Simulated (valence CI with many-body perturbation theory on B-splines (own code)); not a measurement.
# Cf LXVII: magnetic and hyperfine properties of the levels

Computed by configuration interaction combined with many-body perturbation theory (CI+MBPT): four valence electrons over a frozen Dirac-Fock core [Ar] 3d10, radial functions for each j: 11 s, 11 p, 9 d, 7 f, 5 g, 2 h, 1 i, with the one-electron correlation potential Σ1, the two-electron term Σ2, the three-electron term Σ3, Breit, model QED; selected CI, second order for the rest (own B-spline code, finite nucleus).

The last digits are not significant, and no measured levels were compared; by estimate large intervals hold to a few tenths of a per cent, small ones and those within an open d or f shell to about a per cent.

A/g_I is the dipole constant over the nuclear g factor μ/I (μ in nuclear magnetons, uniformly magnetised nucleus), B/Q the quadrupole constant per barn. Both hold the static response of the core; the bare values leave it out. Large factors of s and p1/2 electrons are usually good to 5 to 10 %; those of open d and f shells near neutrality can be off by tens of per cent, and small factors of p3/2, d and f electrons come from cancelling terms and can be off by a factor of two or in sign, in half-filled shells by more. B is blank for J = 1/2, where it vanishes, and for nearly pure S terms. Energies count from the lowest level. Levels with J = 0 are left out.

Levels are named by their leading jj configuration (3d3/2^4 stands for four electrons in 3d with j = 3/2), which in mixed levels can hold well under half, so a name can repeat and another be missing. Letters in brackets count levels of one name in rising energy.

```tsv
Level	E (eV)	g	A/g_I (MHz)	A/g_I bare	B/Q (MHz/b)	B/Q bare
(4s^2 4p1/2 4p3/2) J=1	435.2	1.492	-521000	-511000	199000	195000
(4s^2 4p1/2 4p3/2) J=2	441.3	1.160	880000	856000	380000	371000
(4s 4p1/2^2 4p3/2) J=2	601.1	1.511	2130000	2080000	384000	375000
(4s 4p1/2^2 4p3/2) J=1	622.3	1.111	-1730000	-1690000	219000	214000
(4s^2 4p1/2 4d3/2) J=2	675.6	0.753	817000	799000	82700	81900
(4s^2 4p1/2 4d3/2) J=1	704.6	0.843	-690000	-670000	41100	40700
(4s^2 4p1/2 4d5/2) J=2	778.1	1.283	-428000	-416000	55200	54400
(4s^2 4p1/2 4d5/2) J=3	779.9	1.104	526000	515000	59900	59100
(4s 4p1/2^2 4d3/2) J=1	843.4	0.464	-1900000	-1850000	36600	36300
(4s 4p1/2^2 4d3/2) J=2	849.5	1.115	2060000	2010000	70800	70300
(4s^2 4p3/2^2) J=2	881.5	1.319	181000	175000	18700	18300
(4s 4p1/2^2 4d5/2) J=3	941.9	1.335	1350000	1320000	60800	59900
(4s 4p1/2^2 4d5/2) J=2	954.0	1.036	-1270000	-1240000	47900	47400
(4s 4p1/2 4p3/2^2) J=2 [a]	1028.9	1.552	1310000	1270000	60100	58700
(4s^2 4p1/2 4f5/2) J=3	1035.0	0.815	509000	498000	22400	20100
(4s 4p1/2 4p3/2^2) J=3	1042.7	1.319	1930000	1880000	7050	6990
(4s^2 4p1/2 4f5/2) J=2	1044.7	0.877	-476000	-462000	10900	9300
(4s 4p1/2 4p3/2^2) J=1 [a]	1063.1	1.301	2090000	2030000	-276000	-269000
(4s 4p1/2 4p3/2^2) J=2 [b]	1064.6	1.084	-3310	-4520	-30500	-30000
(4s 4p1/2 4p3/2^2) J=1 [b]	1066.9	1.336	881000	857000	219000	214000
(4s^2 4p1/2 4f7/2) J=3	1068.2	1.195	-338000	-328000	13000	9940
(4s^2 4p1/2 4f7/2) J=4	1068.7	1.076	382000	374000	11400	7960
(4s^2 4p3/2 4d3/2) J=2	1135.3	1.051	86700	84700	-11900	-11600
(4s^2 4p3/2 4d3/2) J=3	1137.4	1.075	153000	149000	453000	443000
(4s^2 4p3/2 4d3/2) J=1	1138.3	1.092	166000	163000	-188000	-184000
(4s 4p1/2^2 4f5/2) J=2	1204.0	0.643	-1320000	-1280000	4680	3120
(4s 4p1/2^2 4f5/2) J=3	1206.1	1.057	1320000	1290000	8720	6760
(4s^2 4p3/2 4d5/2) J=4	1207.4	1.240	89500	87400	478000	467000
(4s^2 4p3/2 4d5/2) J=2	1215.9	1.222	58900	58700	-261000	-255000
(4p1/2^2 4p3/2^2) J=2	1229.0	1.305	236000	228000	23400	22900
(4s^2 4p3/2 4d5/2) J=3	1232.8	1.210	92400	90500	-26300	-25200
(4s 4p1/2^2 4f7/2) J=4	1233.8	1.250	1020000	991000	1140	-2100
(4s^2 4p3/2 4d5/2) J=1	1238.0	1.070	-41500	-36200	62200	61000
(4s 4p1/2^2 4f7/2) J=3	1239.5	1.011	-957000	-930000	839	-2000
(4s 4p1/2 4p3/2 4d3/2) J=1 [a]	1264.8	1.115	746000	727000	-184000	-180000
```

Timing: the run behind this took 3.1 min (wall time) on one thread of Arm Neoverse V2. The host was shared with other jobs.
